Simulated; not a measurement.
Values are calculated unless marked as measured or tabulated.
Species: the livermorium ion Lv27+. Configuration: [Hg] 5f(5/2: 6, 7/2: 3) (not the ground configuration). Level of theory: Dirac Kohn-Sham, PBE, spin-unpolarised, spherical densities, finite nucleus; Fermi nuclear charge, rms radius 6.12 fm (estimated from 0.836 A^(1/3) + 0.57 fm) (a radial shooting solver on a logarithmic mesh with Libxc functionals).

Radial electron density D(r) = 4 pi r^2 rho(r):

```
   r/bohr * D(r) (the largest magnitude, 238, reaches the edge; | marks zero)
0.0007472 |                *
0.0009808 |                    *
 0.001287 |                          *
  0.00169 |                                *
 0.002218 |                                       *
 0.002911 |                                            *
 0.003852 |                                                 *
 0.005056 |                                                  *
 0.006637 |                                                *
 0.008711 |                                            *
  0.01143 |                                         *
  0.01501 |                                          *
   0.0197 |                                               *
  0.02586 |                                                     *
  0.03394 |                                                    *
  0.04455 |                                              *
  0.05848 |                                              *
  0.07676 |                                                      *
   0.1007 |                                                   *
   0.1322 |                                       *
   0.1736 |                                         *
   0.2278 |                                        *
   0.3015 |                        *
   0.3957 |                 *
   0.5194 |                *
   0.6817 |        *
   0.8948 |  *
    1.175 *
    1.542 *
    2.024 *
```

D(r) has 5 maxima, at r = 0.00498, 0.0287, 0.0845, 0.199, 0.439 bohr, and minima at 0.0127, 0.0506, 0.146, 0.405 bohr, inside which lie 2.31, 10.43, 30.27, 64.59 electrons.

Cost: the run behind this took 0.23 s of wall time on one thread (processor not recorded).
